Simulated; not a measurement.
A set of 12 reactions (atomization), with CCSD(T)/CBS values in kJ/mol:

| reaction | ΔE |
| --- | --- |
| `[GaH3]` → Ga• + 3 H• | 835.8 |
| `N[SiH](O)BO` → B• + 6 H• + N• + 2 O• + Si• | 4090.1 |
| `[BH2][SnH2][SiH3]` → B• + 7 H• + Si• + Sn• | 2714.5 |
| `CN1COC1F` → 3 C• + F• + 6 H• + N• + O• | 4722.5 |
| `F[Si]N([SiH3])[SiH3]` → F• + 6 H• + N• + 3 Si• | 3697.3 |
| `C[O][SnH]([SH])[O]C` → 2 C• + 8 H• + 2 O• + S• + Sn• | 4861.7 |
| `C[B-]1(F)OC(C(F)(F)F)=CC(C(F)(F)F)=[O+]1` → B• + 6 C• + 7 F• + 4 H• + 2 O• | 9108.8 |
| `CC#COC` → 4 C• + 6 H• + O• | 4518.4 |
| `C=C[SiH](O)[GeH2][OH]` → 2 C• + Ge• + 8 H• + 2 O• + Si• | 5127.8 |
| `[CH3][Ga]([SH])[Br]` → Br• + C• + Ga• + 4 H• + S• | 2569.0 |
| `N/C(Cl)=[CH]/[GeH3]` → 2 C• + Cl• + Ge• + 6 H• + N• | 3764.5 |
| `FC1(F)N[SiH2]1` → C• + 2 F• + 3 H• + N• + Si• | 2805.0 |

Computed with an electronic-structure code on PBE0-D4/def2-TZVP structures; ΔE is electronic, products minus reactants. CCSD(T)/CBS adds triple-zeta CCSD(T) − MP2 to the extrapolated MP2 energy (def2 sets, frozen cores). This one scheme is used for every species, atoms too. Functionals use def2-TZVPP. B3LYP here is the variant with VWN-RPA as its local correlation; programs differ in this. Open shells (•) are unrestricted, without spin–orbit coupling. Spin–orbit coupling would lower the free atoms: a little for B, C, Cl, F, O, S, Si; clearly for Br, Ga, Ge; strongly for Sn. def2 core potentials past Kr. Bonds to Br, Ga, Ge, Sn are less sure, by a few kJ/mol each and by 10 to 20 or more in all where they break to atoms, as the def2 sets lack core-valence functions. Scalar relativity is left out up to krypton. Each species was taken in one conformer, which may not be the lowest.

(1) Give the mean, mean absolute and largest difference (level minus CCSD(T)/CBS, kJ/mol) for: r2SCAN-D4, ωB97X-V, ωB97M-V, B2PLYP, PBE, r2SCAN, B3LYP, MP2/def2-TZVPP, SCS-MP2/def2-TZVPP, CCSD/def2-TZVPP, CCSD(T)/def2-TZVPP, HF/def2-QZVPP, MP2/def2-QZVPP, CCSD/CBS(def2). (Estimate.)

The largest T1 diagnostic in the set is 0.015, for `C[B-]1(F)OC(C(F)(F)F)=CC(C(F)(F)F)=[O+]1` (customary mark 0.02).

CCSD(T)/CBS is a level of theory with its own doubt, and the functionals carry their triple-zeta basis error, so these figures describe this set and don't rank the functionals.

Results:

(1) The calculation gave: 
```
             level     mean  mean absolute  largest
         r2SCAN-D4     10.7           26.6    148.2
           ωB97X-V     15.4           18.8     63.6
           ωB97M-V      8.7           22.5     81.3
            B2PLYP    -52.8           52.8   -102.7
               PBE     66.1           94.9    426.9
            r2SCAN      4.5           26.1    131.9
             B3LYP    -52.9           52.9   -102.6
    MP2/def2-TZVPP    -28.2           57.9    178.4
SCS-MP2/def2-TZVPP    -60.3           60.3   -109.3
   CCSD/def2-TZVPP   -180.9          180.9   -451.2
CCSD(T)/def2-TZVPP   -110.9          110.9   -238.6
     HF/def2-QZVPP  -1182.8         1182.8  -2750.5
    MP2/def2-QZVPP     37.6           56.3    318.8
    CCSD/CBS(def2)    -70.0           70.0   -212.6
```

Wall times of runs on species here (4 to 20 atoms): PBE0-D4/def2-TZVPP single point (12 runs), 0.75 to 9.5 s each on 2 to 11 threads, plus one NVIDIA H100 GPU for 3 of the runs; wB97X-V/def2-TZVPP single point (12 runs), 2 to 11 s each on 2 to 11 threads, plus one NVIDIA H100 GPU for 3 of the runs; wB97M-V/def2-TZVPP single point (12 runs), 2.8 to 17 s each on 2 to 11 threads, plus one NVIDIA H100 GPU for 3 of the runs; MP2/def2-QZVPP single point (11 runs), 6.5 to 35 s each on 2 to 11 threads, plus one NVIDIA H100 GPU for 3 of the runs; PBE0-D4/def2-TZVP relaxation (12 runs), 2.3 to 98 s each on 2 to 11 threads, plus one NVIDIA H100 GPU for 3 of the runs; PBE0-D4/def2-TZVP vibrational analysis (5 runs), 14 s to 2.7 min each on 2 to 4 threads. They ran on various AMD EPYC, Arm Neoverse and Intel Xeon processors (where recorded). Some hosts and some GPUs were shared, and the program was a development build.
